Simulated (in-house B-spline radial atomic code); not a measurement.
Whole-atom quantities along the 47-electron series, configuration [Kr] 4d10 4f1. Breit and QED terms are first order and not part of the total energy; the density at the nucleus is averaged over the nuclear charge. Computed with a radial B-spline atomic code at the basis-set limit: Dirac-Hartree-Fock, average of the configuration, finite nuclei.

For ions that NIST doesn't list, the configuration is carried over from the isoelectronic series.

| ion | Z | E/Z² (Eh) | Σ<r²> (bohr²) | n(0)/Z³ (bohr⁻³) | Lamb diamagnetic shielding (ppm) | repulsion over attraction | Breit energy (eV) | vacuum polarisation (eV) | Dirac less non-relativistic energy (Eh) |
| --- | --- | --- | --- | --- | --- | --- | --- | --- | --- |
| Rg64+ | 111 | -3.4831 | 1.5204 | 19.372 | 17966 | 0.067483 | 1966.76 | -736.77 | -6057.4 |
| Cn65+ | 112 | -3.5026 | 1.4815 | 20.557 | 18328.3 | 0.06647 | 2037.45 | -787.65 | -6349.67 |
| Fl67+ | 114 | -3.5427 | 1.4075 | 23.22 | 19089.4 | 0.064449 | 2186.4 | -901.42 | -6975.36 |
| Mc68+ | 115 | -3.5634 | 1.3723 | 24.766 | 19490.8 | 0.063438 | 2264.99 | -965.4 | -7310.73 |
| Lv69+ | 116 | -3.5845 | 1.3383 | 26.353 | 19905.2 | 0.062432 | 2346.35 | -1033.82 | -7660.94 |
| Ts70+ | 117 | -3.6062 | 1.3054 | 28.121 | 20335.9 | 0.061423 | 2430.81 | -1108.05 | -8028.17 |
| Og71+ | 118 | -3.6284 | 1.2735 | 30.029 | 20783 | 0.060415 | 2518.48 | -1188.22 | -8412.76 |

With what power of Z does the column «Breit energy (eV)» change over this range?

A fit of the logarithm of its size against log Z from Z = 111 to 118 has slope 4.04.

Cost: 14 timed runs behind this took 0.05 to 1.3 s of wall time each (median 0.39 s), on one thread (processor not recorded).
